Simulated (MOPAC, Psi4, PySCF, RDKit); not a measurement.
Torsional profile of SMILES c1(OC)ccc(s1)[SeH]. Scanned: dihedral S8–C6–Se7–H14; all other coordinates were relaxed at GFN2-xTB. Points at φ and −φ are mirror images. Heavy atoms are numbered in the order of the SMILES COc1ccc([SeH])s1, hydrogens after them in the order of the atoms that carry them; the mirror image has the same energies with the sign of each dihedral reversed.

Levels: UFF // GFN2-xTB (RDKit); RKS-B3LYP/6-31G* = restricted B3LYP/6-31G*, spherical d, density fitting // GFN2-xTB in PySCF; PM6, restricted, heats of formation // GFN2-xTB (MOPAC); PBE-D3(BJ)/def2-SVP // GFN2-xTB (Psi4).

Energies relative to the lowest point of each profile, in kcal/mol; the last columns give the difference from PBE-D3(BJ):

```
φ / °  UFF  RKS-B3LYP/6-31G*  PM6  PBE-D3(BJ)/def2-SVP  UFF − PBE-D3(BJ)/def2-SVP  RKS-B3LYP/6-31G* − PBE-D3(BJ)/def2-SVP  PM6 − PBE-D3(BJ)/def2-SVP
-----  ---  ----------------  ---  -------------------  -------------------------  --------------------------------------  -------------------------
-160   5.7               3.8  0.8                  3.3                        2.5                                     0.6                       -2.5
-140   3.6               2.8  0.6                  2.4                        1.3                                     0.5                       -1.8
-120   1.4               1.4  0.3                  1.1                        0.2                                     0.2                       -0.9
-100   0.0               0.2  0.0                  0.2                       -0.2                                     0.0                       -0.2
-80    0.3               0.0  0.0                  0.0                        0.3                                     0.0                        0.0
-60    1.8               0.8  0.2                  0.6                        1.2                                     0.2                       -0.4
-40    3.7               2.2  0.6                  1.7                        2.0                                     0.5                       -1.1
-20    5.3               3.5  0.9                  2.8                        2.6                                     0.7                       -1.9
0      6.0               4.0  1.1                  3.2                        2.7                                     0.8                       -2.2
20     5.3               3.5  0.9                  2.8                        2.6                                     0.7                       -1.9
40     3.7               2.2  0.6                  1.7                        2.0                                     0.5                       -1.1
60     1.8               0.8  0.2                  0.6                        1.2                                     0.2                       -0.4
80     0.3               0.0  0.0                  0.0                        0.3                                     0.0                        0.0
100    0.0               0.2  0.0                  0.2                       -0.2                                     0.0                       -0.2
120    1.4               1.4  0.3                  1.1                        0.2                                     0.2                       -0.9
140    3.6               2.8  0.6                  2.4                        1.3                                     0.5                       -1.8
160    5.7               3.8  0.8                  3.3                        2.5                                     0.6                       -2.5
180    6.6               4.2  0.9                  3.6                        3.0                                     0.6                       -2.7
```

UFF is furthest from PBE-D3(BJ)/def2-SVP at 180 (3.0 kcal/mol, above); its mean absolute difference over the points is 1.5 kcal/mol.

RKS-B3LYP/6-31G* is furthest from PBE-D3(BJ)/def2-SVP at 0 (0.8 kcal/mol, above); its mean absolute difference over the points is 0.4 kcal/mol.

PM6 is furthest from PBE-D3(BJ)/def2-SVP at 180 (-2.7 kcal/mol, below); its mean absolute difference over the points is 1.2 kcal/mol.
